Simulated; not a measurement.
Valence configurations of Th III (all share [Rn]). Method: scalar-relativistic Kohn-Sham, PBE, spin-unpolarised, spherical densities, finite nucleus; Fermi nuclear charge, rms radius 5.7848 fm; computed with a radial shooting solver on a logarithmic mesh with Libxc functionals. Energies are relative to 5f1 6d1; eigenvalues in eV.

\begin{tabular}{lrrrrr}
valence & E (eV) & e(5f) & e(6d) & e(7p) & e(7s) \\ \hline
5f1 6d1 & 0.000 & -13.702 & -13.743 & - & - \\
6d2 & 0.870 & - & -14.897 & - & - \\
5f1 7s1 & -0.436 & -15.134 & - & - & -15.053 \\
5f1 7p1 & 4.196 & -16.314 & - & -11.133 & - \\
5f1.5 7p0.5 & 2.045 & -13.642 & - & -10.277 & - \\
5f1 6d0.5 7p0.5 & 2.022 & -15.002 & -14.688 & -10.487 & - \\
5f0.5 6d1 7s0.5 & 0.081 & -15.865 & -14.818 & - & -15.022 \\
6d1 7s1 & 0.920 & - & -15.944 & - & -15.771 \\
5f0.5 7s1 7p0.5 & 2.434 & -17.991 & - & -11.289 & -16.167 \\
5f0.5 6d1.5 & 0.212 & -15.121 & -14.313 & - & - \\
\end{tabular}

NIST lists [Rn] 5f1 6d1 as the ground configuration; this level of theory puts 5f1 7s1 lower, by 0.436 eV. The energies are those of spherical spin-averaged densities, not of single terms.

Time and hardware: 10 timed runs behind this took 0.12 to 0.15 s of wall time each (median 0.14 s), on one thread (processor not recorded).
